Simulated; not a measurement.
Reactions of C$_{2}$H$_{5}$NTe, SMILES `C=C(N)[TeH]`.

Isolated molecules relaxed with PBE0-D4/def2-TZVP; ΔE leaves out vibrations. CCSD(T)/CBS adds triple-zeta CCSD(T) − MP2 to the extrapolated MP2 energy (def2 sets, frozen cores). This one scheme is used for every species. DFT in def2-TZVPP. Elements past krypton have def2 core potentials. For In, Te outer-core shells are correlated without core-valence functions, which leaves a few kJ/mol of doubt a bond. Each species was taken in one conformer, which may not be the lowest.

```tsv
reaction	PBE0-D4 (kJ/mol)	r2SCAN-D4 (kJ/mol)	CCSD(T)/CBS(def2) (kJ/mol)
`C=C(N)[TeH]` + `OC1=CCO1` → `[TeH]C1=CCO1` + `C=C(N)O`	8	5	5
`C=C(N)[TeH]` + `[CH3][In]([F])[SiH3]` → `[CH3][In]([F])[TeH]` + `C=C(N)[SiH3]`	-117	-120	-123
`C=C(N)[TeH]` + `C=C` → `C=CC(=C)[TeH]` + NH₃	-35	-35	-43
`C=C(N)[TeH]` + `BNCC=C` → `BNC[TeH]` + `C=CC(=C)N`	-23	-26	-20
`C=C(N)[TeH]` + CH₃OH → `C=C(N)OC` + H₂Te	-11	-15	1
```

Largest T1 diagnostic: 0.014, for `[CH3][In]([F])[SiH3]`.

Wall times of runs on species here: CCSD(T)/def2-TZVPP single point (16 runs), 0.75 s to 5 min each. They ran on 2 to 4 threads of various AMD EPYC, Arm Neoverse and Intel Xeon processors (where recorded). Some shared hosts; development build.
